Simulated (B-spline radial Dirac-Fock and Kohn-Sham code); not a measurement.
Diagram lines of No³⁺

System: the No³⁺ ion in the configuration [Rn] 5f13, inside a Watson sphere of charge -3 and radius 1.6 Å (a model of the Madelung potential; inside it an electron's potential energy is raised by 27.0 eV).

Calculated with a B-spline atomic structure program, using Dirac-Fock (average of configuration) total-energy differences with a finite nucleus, the Breit interaction including its frequency dependence, and self-energy and vacuum-polarisation corrections. A line energy is the difference of two single-hole energies; the list is a selection of electric-dipole transitions between resolved j subshells. Electron correlation is not included.

```tsv
line	energy (eV)	wavelength (Å)
Kβ2'	147726.0	0.083929
Kβ2''	147304.4	0.084169
Kβ1	143487.5	0.086408
Kβ3	141960.8	0.087337
Kα1	127349.3	0.097358
Kα2	120943.6	0.10251
Lγ4	28934.2	0.42850
Lγ6	28089.8	0.44139
Lγ3	27757.2	0.44667
Lγ2	27335.7	0.45356
Lγ1	27107.2	0.45739
Lγ5	26152.7	0.47408
Lβ3	23518.8	0.52717
Lβ1	23225.3	0.53383
Lβ4	21992.0	0.56377
Lβ5	21700.4	0.57135
Lβ7	21356.5	0.58055
Lβ2	20775.5	0.59678
Lβ15	20701.5	0.59891
Lη	20571.7	0.60269
Lβ6	19747.0	0.62786
Lα1	17105.2	0.72483
Lα2	16819.7	0.73714
Lℓ	14166.0	0.87522
Mγ	4637.3	2.6737
Mζ1	3271.4	3.7899
Mζ2	3135.5	3.9543
```
